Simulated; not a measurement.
Isomers of C2H8Mg2 (singlet), relaxed with r2SCAN-D4/def2-SVP; total energies from the program at r2SCAN0-D4/def2-TZVP.

```
isomer             description  energy (Eh)
     A  (HMg-mu-Me)2 (C₂H₈Mg₂)   -481.06186
     B  (MeMg-mu-H)2 (C2H8Mg2)   -481.07132
```

**Question.** Work out the relative energies (1 Eh = 2625.5 kJ/mol) and the Boltzmann populations at 500 K from electronic energies alone (R = 8.314 J/mol/K).

**Answer.** ΔE: A 24.8, B 0.0 kJ/mol. RT = 4.16 kJ/mol. Factors exp(−ΔE/RT): A 0.00258, B 1; sum 1.003. Populations: A 0.3 %, B 99.7 %. Zero-point energy, vibrational entropy and symmetry numbers are left out and can shift these; an error of 4 kJ/mol changes a ratio by a factor of 2.6. Over the other density-functional and correlated levels in def2 sets, the gap between B and A ranges from 23 to 38 kJ/mol.

Of two timed runs behind this (r2SCAN0-D4/def2-TZVP single point; inputs of 12 atoms), the shorter took 4.8 s of wall time and the longer 5 s, on 2 threads of Intel Xeon Platinum 8259CL. The hosts were shared, and the program was a development build.
